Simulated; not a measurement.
Reaction (formal exchange of groups at the Si–C bond): `C[CH]([SiH3])[SnH3]` + `N[SiH2]BF` → `N[SiH]([SiH3])BF` + `C[CH2][SnH3]`

Program: an electronic-structure code. Geometries: PBE0-D4/def2-TZVP. ΔE: electronic, gas phase. CCSD(T)/CBS is the MP2 limit (def2-TZVPP, def2-QZVPP) plus CCSD(T) − MP2 in def2-TZVPP, frozen cores. Elements past krypton have def2 core potentials. For Sn outer-core shells are correlated without core-valence functions, which leaves a few kJ/mol of doubt a bond. Each species was taken in one conformer, which may not be the lowest.

`C[CH]([SiH3])[SnH3]`:

```xyz
14

C     0.605   -0.065    1.509
C     0.185    0.478    0.141
Si   -1.669    0.641   -0.025
Sn    1.001   -0.737   -1.449
H     0.244    0.576    2.320
H     1.692   -0.135    1.610
H     0.198   -1.065    1.687
H     0.619    1.471   -0.021
H    -2.227    1.514    1.047
H    -2.311   -0.698    0.093
H    -2.031    1.222   -1.348
H     0.703   -0.033   -2.976
H     0.300   -2.295   -1.389
H     2.688   -0.875   -1.199
```

`N[SiH2]BF`:

Z-matrix (Å, degrees):
```
Si
B 1 2.035
N 1 1.724 2 107.7
H 1 1.501 2 107.9 3 -125.5
H 1 1.490 2 111.6 3 118.8
F 2 1.323 1 119.8 3 -167.7
H 2 1.206 1 124.5 3 13.3
H 3 1.007 1 120.6 2 175.8
H 3 1.007 1 119.3 2 -41.0
```

`N[SiH]([SiH3])BF`:

Z-matrix (Å, degrees):
```
Si
Si 1 2.359
B 1 2.023 2 106.7
N 1 1.725 2 114.6 3 -121.9
H 1 1.494 2 105.5 3 116.2
H 2 1.490 1 111.0 3 56.8
H 2 1.491 1 110.2 3 176.0
H 2 1.490 1 111.3 3 -63.9
F 3 1.326 1 119.9 2 -111.3
H 3 1.203 1 123.9 2 65.9
H 4 1.007 1 121.7 2 -49.9
H 4 1.007 1 118.9 2 95.8
```

`C[CH2][SnH3]`:

Z-matrix (Å, degrees):
```
C
C 1 1.522
H 1 1.093 2 111.7
H 1 1.093 2 111.7 3 -120.2
H 1 1.094 2 111.4 3 119.9
Sn 2 2.150 1 113.2 3 60.1
H 2 1.093 1 111.1 3 -60.6
H 2 1.093 1 111.1 3 -179.3
H 6 1.711 2 109.7 1 -59.5
H 6 1.711 2 109.7 1 59.5
H 6 1.710 2 111.1 1 180.0
```

```tsv
species	HF/CBS(def2) energy (Eh)
`C[CH]([SiH3])[SnH3]`	-583.86547
`N[SiH2]BF`	-470.58788
`N[SiH]([SiH3])BF`	-760.70307
`C[CH2][SnH3]`	-293.75036
```

Q: Work out ΔE.

A: ΔE = (-760.70307) + (-293.75036) − (-583.86547) − (-470.58788) = -0.00008 Eh = -0.2 kJ/mol. CCSD(T)/CBS gives -0.8 kJ/mol.

Largest T1 diagnostic among the species: 0.014.

The D4 term adds +4.5 kJ/mol with B3LYP and +2.3 kJ/mol with PBE0; it sums over pairs of atoms, weighted by their polarisabilities, and B3LYP, whose exchange is more repulsive, gets the larger term. From PBE to PBE0 (25 % exact exchange), in def2-TZVPP and without D4, ΔE moves by +5.2 kJ/mol.

B3LYP here is the variant with VWN-RPA as its local correlation; programs differ in this.

Wall times of runs on species here (9 to 14 atoms): PBE0-D4/def2-TZVPP single point (4 runs), 1.6 to 3.6 s each on 2 to 4 threads, plus one NVIDIA H100 GPU for one of the runs; MP2/def2-QZVPP single point (4 runs), 3.7 to 36 s each on 2 to 4 threads, plus one NVIDIA H100 GPU for one of the runs; PBE0-D4/def2-TZVP relaxation (4 runs), 13 to 44 s each on 2 to 4 threads, plus one NVIDIA H100 GPU for one of the runs; CCSD(T)/def2-TZVPP single point (4 runs), 4.2 s to 3.4 min each on 2 to 4 threads, plus one NVIDIA H100 GPU for one of the runs; PBE0-D4/def2-TZVP vibrational analysis (2 runs), 83 s to 1.7 min each on 2 to 4 threads. They ran on various AMD EPYC and Arm Neoverse processors. The hosts and some GPUs were shared, and the program was a development build.
